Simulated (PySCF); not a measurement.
Intended: CH3 (SMILES [CH3]), doublet, at a GFN2-xTB geometry, PBE/def2-TZVP run with PySCF.

The PySCF input:
```python
from pyscf import gto, scf, dft

mol = gto.Mole()
mol.atom = '''
    C    -0.000000    0.000000    0.000000
    H     1.045644   -0.214482    0.001006
    H    -0.708566   -0.798311   -0.002877
    H    -0.337078    1.012793    0.001871
'''
mol.basis = 'def2-tzvp'
mol.charge = 0
mol.spin = 1
mol.verbose = 5
mol.build()

mf = dft.UKS(mol)
mf.xc = 'pbe'
mf.kernel
print('E =', mf.e_tot)
```

What the program printed (banner, timings and long lists left out):

```
[INPUT] symmetry False subgroup None
[INPUT] Mole.unit = angstrom
[INPUT] Symbol           X                Y                Z      unit          X                Y                Z       unit  Magmom
[INPUT]  1 C      0.000000000000   0.000000000000   0.000000000000 AA    0.000000000000   0.000000000000   0.000000000000 Bohr   0.0
[INPUT]  2 H      1.045644000000  -0.214482000000   0.001006000000 AA    1.975980783795  -0.405312238649   0.001901064481 Bohr   0.0
[INPUT]  3 H     -0.708566000000  -0.798311000000  -0.002877000000 AA   -1.338995681179  -1.508589152228  -0.005436742060 Bohr   0.0
[INPUT]  4 H     -0.337078000000   1.012793000000   0.001871000000 AA   -0.636985102616   1.913901390877   0.003535677579 Bohr   0.0
[INPUT] ---------------- BASIS SET ----------------
[INPUT] l, kappa, [nprim/nctr], expnt,             c_1 c_2 ...
[INPUT] C
[INPUT] 0    0    [6    /1   ]  13575.349682      0.00022245814352
                                2035.233368       0.0017232738252
                                463.22562359      0.0089255715314
                                131.20019598      0.035727984502
                                42.853015891      0.11076259931
                                15.584185766      0.24295627626
[INPUT] 0    0    [2    /1   ]  6.2067138508      0.41440263448
                                2.5764896527      0.23744968655
[INPUT] 0    0    [1    /1   ]  0.57696339419        1
[INPUT] 0    0    [1    /1   ]  0.22972831358        1
[INPUT] 0    0    [1    /1   ]  0.095164440028       1
[INPUT] 1    0    [4    /1   ]  34.697232244      0.0053333657805
                                7.9582622826      0.035864109092
                                2.3780826883      0.14215873329
                                0.81433208183     0.34270471845
[INPUT] 1    0    [1    /1   ]  0.28887547253        1
[INPUT] 1    0    [1    /1   ]  0.10056823671        1
[INPUT] 2    0    [1    /1   ]  1.097                1
[INPUT] 2    0    [1    /1   ]  0.318                1
[INPUT] 3    0    [1    /1   ]  0.761                1
[INPUT] H
[INPUT] 0    0    [3    /1   ]  34.061341         0.0060251978
                                5.1235746         0.045021094
                                1.1646626         0.20189726
[INPUT] 0    0    [1    /1   ]  0.32723041           1
[INPUT] 0    0    [1    /1   ]  0.10307241           1
[INPUT] 1    0    [1    /1   ]  0.8                  1

nuclear repulsion = 9.7822795219032
number of shells = 23
number of NR pGTOs = 70
number of NR cGTOs = 49
basis = def2-tzvp
ecp = {}
E = 0
```

Task: Why isn't this the intended calculation, and what should change?

Result: mf.kernel was named but not called. No SCF is run; the script ends without an error and prints an energy of 0. Mend: mf.kernel().
```diff
 mf.xc = 'pbe'
-mf.kernel
-print('E =', mf.e_tot)
+mf.kernel()
```
The mended run converges to -39.78733 Eh.
